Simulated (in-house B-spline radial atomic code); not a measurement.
Ionisation energies with and without relativity, with size and susceptibility from the Dirac run. Dirac energy differences include first-order Breit, QED and recoil terms. NIST's values go from ground level to ground level; the uncertainty of those that are theory runs from under 0.1 % in few-electron ions to several per cent in heavy many-electron ones. Computed with a radial B-spline atomic code at the basis-set limit: non-relativistic Hartree-Fock and Dirac-Hartree-Fock, averages of the configuration (point nuclei without relativity, finite nuclei with it).

```tsv
ion	configuration	configuration after	ionisation non-relativistic (eV)	ionisation Dirac Breit and QED (eV)	tabulated value (eV)	tabulated kind	radius at density 0.001 (bohr)	diamagnetic susceptibility (10⁻⁶ cm³/mol)
O	[He] 2s2 2p4	[He] 2s2 2p3	14.581	14.570	13.61806	measured	3.205	-8.9188
Kr	[Ar] 3d10 4s2 4p6	[Ar] 3d10 4s2 4p5	13.268	13.235	13.99961	measured	4.017	-30.971
Xe	[Kr] 4d10 5s2 5p6	[Kr] 4d10 5s2 5p5	11.685	11.668	12.12984	measured	4.414	-48.469
Ba	[Xe] 6s2	[Xe] 6s1	4.134	4.277	5.211665	measured	5.56	-82.027
Ta	[Xe] 4f14 5d3 6s2	[Xe] 4f14 5d3 6s1	5.731	6.562	7.549571	measured	4.963	-57.919
Fr	[Rn] 7s1	[Xe] 4f14 5d10 6s2 6p6	?	?	?	measured	?	?
Pu	[Rn] 5f6 7s2	[Rn] 5f6 7s1	?	?	?	measured	?	?
Lr	[Rn] 5f14 7s2 7p1	[Rn] 5f14 7s2	4.023	3.743	4.96	measured	5.359	-84.421
```

(1) Fill in the row of Fr.

(2) Fill in the row of Pu.

Answers

(1) ionisation non-relativistic (eV): 3.199; ionisation Dirac Breit and QED (eV): 3.582; tabulated value (eV): 4.072741; radius at density 0.001 (bohr): 4.838; diamagnetic susceptibility (10⁻⁶ cm³/mol): -84.036.

(2) ionisation non-relativistic (eV): 4.207; ionisation Dirac Breit and QED (eV): 4.932; tabulated value (eV): 6.02576; radius at density 0.001 (bohr): 5.328; diamagnetic susceptibility (10⁻⁶ cm³/mol): -81.764.

Cost: 32 timed runs behind this took 0.03 to 3.3 s of wall time each (median 0.53 s), on one thread (processor not recorded).
